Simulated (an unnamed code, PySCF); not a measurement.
CH₇FSi₂, singlet, at the geometry of the source list. Base run: CASSCF(6,5)/6-31G (PySCF).

Here is a job for PySCF.
```python
from pyscf import gto, scf, mcscf
import numpy

mol = gto.Mole()
mol.atom = '''
    Si    1.672300   -0.289900    0.631000
    F     2.294100   -0.898900   -0.730700
    Si   -0.281700    0.828200    0.128100
    C    -1.564400   -0.322000   -0.680600
    H     1.547800   -1.486000    1.464100
    H     2.779400    0.516900    1.136100
    H    -0.876900    1.361400    1.364700
    H    -0.078500    1.976500   -0.767900
    H    -1.802000   -1.164100   -0.033700
    H    -1.198300   -0.726100   -1.621500
    H    -2.491800    0.204000   -0.889700
'''
mol.basis = '6-31g'
mol.charge = 0
mol.spin = 0
mol.verbose = 4
mol.build()

mf = scf.RHF(mol)
mf.kernel()
mc = mcscf.CASSCF(mf, 5, 6)
mc.fix_spin_(ss=0.0)
mc.kernel()
occ = numpy.linalg.eigvalsh(mc.fcisolver.make_rdm1(mc.ci, mc.ncas, mc.nelecas))[::-1]
ss = mc.fcisolver.spin_square(mc.ci, mc.ncas, mc.nelecas)[0]
print('natural occupations', occ.round(4), ' <S^2>', round(ss, 4))
```

Programs used: unnamed code, PySCF; a row that names a program was run with it.

Variants of this job, named by their change:

```
change                                   ΔE vs base (mEh)                           natural occupations  <S^2> of the state
---------------------------------------  ----------------  --------------------------------------------  ------------------
base                                                0.000                      2.00 1.98 1.98 0.02 0.02                0.00
active space = 10 electrons, 8 orbitals                 …                                             …                0.00
active space = 2 electrons, 2 orbitals             20.428                                     1.98 0.02                0.00
active space = 10 electrons, 9 orbitals           -25.625  2.00 1.99 1.98 1.98 1.97 0.03 0.02 0.02 0.02                0.00
fix_spin_ = off                                     0.000                      2.00 1.98 1.98 0.02 0.02                0.00
orbitals = fixed (CASCI)                           26.755                      2.00 2.00 2.00 0.00 0.00                0.00
solver = newton                                     0.000                      2.00 1.98 1.98 0.02 0.02                0.00
active space = 6 electrons, 6 orbitals                  …                                             …                0.00
conv_tol = 1e-5                                     0.011                      2.00 1.98 1.98 0.02 0.02                0.00
code = unnamed                                           …                                             -                   -
state_average = 2 states                           15.877                                             -                   -
```

Task: Complete the blanks.

Result: 
- active space = 10 electrons, 8 orbitals, ΔE vs base (mEh): -10.884
- active space = 10 electrons, 8 orbitals, natural occupations: 2.00 2.00 1.99 1.98 1.97 0.03 0.02 0.02
- active space = 6 electrons, 6 orbitals, ΔE vs base (mEh): -9.076
- active space = 6 electrons, 6 orbitals, natural occupations: 1.99 1.98 1.97 0.03 0.02 0.02
- code = unnamed, ΔE vs base (mEh): -1.746

Active orbitals are taken around the Fermi level unless the row says otherwise; CASSCF can end in different local minima, and two programs can end on different orbitals. State-averaged rows give the lowest state.
